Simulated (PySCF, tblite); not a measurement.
Isomers of C9H18Ge. Method: GFN2-xTB as coded in tblite; computed harmonic values from a numerical Hessian at the method's own geometry, unscaled. Against measured fundamentals such values can be off by several per cent, at times by over 20. Modes of hydrogen on germanium can be 10 to 20 % off. One conformer each.

Electronic energies: PBE0-D3(BJ)/def2-SVP at its own geometries (PySCF, gas phase).

```tsv
SMILES	electronic energy, lowest = 0 (kJ/mol)
CC1=C[C@@H](C(C)C)[Ge@H]([CH3])[CH2]1	0.0
C=[C](C)[Ge@@H]1[CH2]C[C@@H](CC)[CH2]1	32.4
C/C=C(/C)[C@@H]1[GeH2][CH2]C[C@H]1C	29.4
C[C@@H]1C[C@@H]1[C@H]1CCC[CH2][GeH2]1	41.1
C[C@@H]1CCC[C@@H]1[GeH]1[CH2]C[CH2]1	36.5
```

Problem. How do GFN2-xTB zero-point energies change the relative energies?

Solution. 
```json
{"SMILES": "CC1=C[C@@H](C(C)C)[Ge@H]([CH3])[CH2]1", "ZPE (kJ/mol)": "629.6", "of it from modes above 1550 cm⁻¹": "326.6", "electronic (kJ/mol)": "0.0", "with ZPE, lowest = 0 (kJ/mol)": "0.0", "lowest mode (cm⁻¹)": "31", "rings": "1"}
{"SMILES": "C/C=C(/C)[C@@H]1[GeH2][CH2]C[C@H]1C", "ZPE (kJ/mol)": "628.8", "of it from modes above 1550 cm⁻¹": "320.1", "electronic (kJ/mol)": "29.4", "with ZPE, lowest = 0 (kJ/mol)": "28.6", "lowest mode (cm⁻¹)": "29", "rings": "1"}
{"SMILES": "C=[C](C)[Ge@@H]1[CH2]C[C@@H](CC)[CH2]1", "ZPE (kJ/mol)": "633.8", "of it from modes above 1550 cm⁻¹": "325.9", "electronic (kJ/mol)": "32.4", "with ZPE, lowest = 0 (kJ/mol)": "36.6", "lowest mode (cm⁻¹)": "34", "rings": "1"}
{"SMILES": "C[C@@H]1CCC[C@@H]1[GeH]1[CH2]C[CH2]1", "ZPE (kJ/mol)": "641.1", "of it from modes above 1550 cm⁻¹": "313.5", "electronic (kJ/mol)": "36.5", "with ZPE, lowest = 0 (kJ/mol)": "48.0", "lowest mode (cm⁻¹)": "32", "rings": "2"}
{"SMILES": "C[C@@H]1C[C@@H]1[C@H]1CCC[CH2][GeH2]1", "ZPE (kJ/mol)": "635.4", "of it from modes above 1550 cm⁻¹": "309.3", "electronic (kJ/mol)": "41.1", "with ZPE, lowest = 0 (kJ/mol)": "47.0", "lowest mode (cm⁻¹)": "44", "rings": "2"}
```

The zero-point energies span 12.3 kJ/mol, from `C/C=C(/C)[C@@H]1[GeH2][CH2]C[C@H]1C` to `C[C@@H]1CCC[C@@H]1[GeH]1[CH2]C[CH2]1`. The lowest isomer stays, but the order above it changes.

Problem. And how do the electronic energies of GFN2-xTB itself compare?

Solution. `CC1=C[C@@H](C(C)C)[Ge@H]([CH3])[CH2]1` 15.8; `C/C=C(/C)[C@@H]1[GeH2][CH2]C[C@H]1C` 3.5; `C=[C](C)[Ge@@H]1[CH2]C[C@@H](CC)[CH2]1` 46.6; `C[C@@H]1CCC[C@@H]1[GeH]1[CH2]C[CH2]1` 8.3; `C[C@@H]1C[C@@H]1[C@H]1CCC[CH2][GeH2]1` 0.0 kJ/mol, lowest = 0. Against the energies above, taken from the same isomer `CC1=C[C@@H](C(C)C)[Ge@H]([CH3])[CH2]1`, the largest difference is 56.9 kJ/mol. The two levels were optimised apart and needn't hold the same conformer.

Problem. What do entropy and thermal enthalpy add at 298.15 K and 1 bar (rigid rotor, harmonic oscillator, one conformer each)?

Solution. 
| SMILES | point group | symmetry number | S (J/(mol K)) | H − H(0) (kJ/mol) | ZPE + H − H(0) − TS (kJ/mol) |
| --- | --- | --- | --- | --- | --- |
| CC1=C[C@@H](C(C)C)[Ge@H]([CH3])[CH2]1 | C1 | 1 | 491.1 | 39.11 | 522.3 |
| C/C=C(/C)[C@@H]1[GeH2][CH2]C[C@H]1C | C1 | 1 | 474.3 | 37.11 | 524.5 |
| C=[C](C)[Ge@@H]1[CH2]C[C@@H](CC)[CH2]1 | C1 | 1 | 486.2 | 37.78 | 526.6 |
| C[C@@H]1CCC[C@@H]1[GeH]1[CH2]C[CH2]1 | C1 | 1 | 462.5 | 34.47 | 537.6 |
| C[C@@H]1C[C@@H]1[C@H]1CCC[CH2][GeH2]1 | C1 | 1 | 452.5 | 34.01 | 534.5 |

Wall time of the runs with 28 atoms in the input: PBE0-D3(BJ)/def2-SVP geometry optimisation in PySCF (5 runs), 9.8 to 20 min each. They ran on one thread of AMD EPYC or Intel Xeon at 2.5 GHz. The times give a sense of scale. The hosts were shared, so the times are rough.
